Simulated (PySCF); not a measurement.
Give a PBE0-D3(BJ)/def2-SVP geometry of Ag(dadH)(NCS)2 (`S=C=[N][Ag]1([N]=C=S)<-[NH]=CC=[NH]->1`) [radical]. (Doublet state.)

```xyz
15
C4H4AgN4S2 angstrom
Ag    -0.2376   -0.2397   -0.0504
N      1.9228    0.3687    0.8030
C      2.3597    1.4890    0.3945
C      1.4416    2.3884   -0.3470
N      0.3521    1.9159   -0.7981
H      2.6279   -0.1955    1.2802
H      3.3897    1.8426    0.5605
H      1.7533    3.4368   -0.4777
H     -0.2305    2.6074   -1.2727
N     -2.2702   -0.3779    0.8217
C     -3.0554   -1.2568    0.8465
S     -4.1129   -2.4972    0.8539
N     -0.3491   -2.2832   -0.8746
C     -1.2064   -3.0924   -0.8657
S     -2.4177   -4.1822   -0.8300
```

Any rigid rotation of these coordinates is as good. Atoms count from 1 in this order. Of the pairs four or more bonds apart, S12···S15 is among the closest relative to their van der Waals radii: 2.92 Å, 81 % of the sum of Bondi's values. The C–N distances run from 1.179 Å (N10–C11) to 1.270 Å (C4–N5), a spread of 0.091 Å. The Ag–N distances run from 2.206 Å (Ag1–N13) to 2.401 Å (Ag1–N2), a spread of 0.195 Å. N10 (nitrogen bonded to Ag and C) is bent (angle 131.7°).

Bonds between heavy atoms (Å): Ag1–N2 2.401, Ag1–N5 2.357, Ag1–N10 2.216, Ag1–N13 2.206, N2–C3 1.270, C3–C4 1.484, C4–N5 1.270, N10–C11 1.179, C11–S12 1.630, N13–C14 1.179, C14–S15 1.630.

Level of theory: PBE0-D3(BJ)/def2-SVP geometry optimisation, gas phase, def2 core potentials past Kr (PySCF).

No PBE0-D3(BJ)/def2-SVP frequencies stand behind this structure, so it isn't proved a minimum. ⟨S²⟩ = 0.760 (exact for a doublet: 0.75). Torsions: N5–Ag1–N2–C3 -4°, N2–Ag1–N5–C4 -4°, N2–Ag1–N10–C11 -126°, N2–Ag1–N13–C14 144°, Ag1–N2–C3–C4 10°.

Timing: the PBE0-D3(BJ)/def2-SVP geometry optimisation behind this (15 atoms in its input) needed 22 min of wall time on one thread of Arm Neoverse V2, with a peak memory of 1.3 GiB. The host was shared with other jobs.
